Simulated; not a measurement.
Reaction (redistribution): `CBC[SiH2]S` + `OC1(F)BC1` → `FC1([SiH2]S)BC1` + `CBCO`

Isolated molecules relaxed with PBE0-D4/def2-TZVP; ΔE leaves out vibrations. CBS: MP2 limit from def2 TZ/QZ plus the TZ coupled-cluster correction, frozen cores. Functionals use def2-TZVPP. B3LYP here is the variant with VWN-RPA as its local correlation; programs differ in this. One conformer a species, not always the lowest.

| level | ΔE (kJ/mol) | difference from CCSD(T)/CBS |
| --- | --- | --- |
| PBE-D4 | 58.6 | -1.0 |
| r2SCAN-D4 | 62.6 | 3.0 |
| PBE0-D4 | 62.5 | 2.9 |
| B3LYP-D4 | 57.8 | -1.8 |
| ωB97X-V | 60.8 | 1.2 |
| ωB97M-V | 61.5 | 1.9 |
| B2PLYP | 58.0 | -1.6 |
| PBE | 56.1 | -3.5 |
| r2SCAN | 62.0 | 2.4 |
| PBE0 | 60.3 | 0.7 |
| B3LYP | 53.8 | -5.8 |
| HF/def2-TZVPP | 61.3 | 1.7 |
| MP2/def2-TZVPP | 65.6 | 6.0 |
| SCS-MP2/def2-TZVPP | 61.8 | 2.2 |
| CCSD/def2-TZVPP | 62.5 | 2.9 |
| CCSD(T)/def2-TZVPP | 62.7 | 3.1 |
| HF/def2-QZVPP | 60.2 | 0.6 |
| MP2/def2-QZVPP | 63.4 | 3.8 |
| SCS-MP2/def2-QZVPP | 59.7 | 0.1 |
| HF/CBS(def2) | 60.0 | 0.4 |
| MP2/CBS(def2) | 62.5 | 2.9 |
| CCSD/CBS(def2) | 59.4 | -0.2 |
| CCSD(T)/CBS | 59.6 | 0 |

Largest T1 diagnostic among the species: 0.013.

From PBE to PBE0 (25 % exact exchange), in def2-TZVPP and without D4, ΔE moves by +4.3 kJ/mol. The D4 term adds +4.0 kJ/mol with B3LYP and +2.2 kJ/mol with PBE0; it sums over pairs of atoms, weighted by their polarisabilities, and B3LYP, whose exchange is more repulsive, gets the larger term.

CCSD(T)/CBS has its own doubt, a few kJ/mol and more with outer-core shells, so smaller differences from it don't rank the levels.

Wall-clock times of runs on species here (9 to 14 atoms): PBE-D4/def2-TZVPP single point (4 runs), 2.7 to 3.9 s each; r2SCAN-D4/def2-TZVPP single point (4 runs), 4.7 to 8 s each; MP2/def2-QZVPP single point (4 runs), 21 to 43 s each; CCSD(T)/def2-TZVPP single point (4 runs), 1.7 to 17 min each. They ran on 2 to 4 threads of various AMD EPYC and Arm Neoverse processors. The hosts were shared, so the times are rough. The program was a development build.
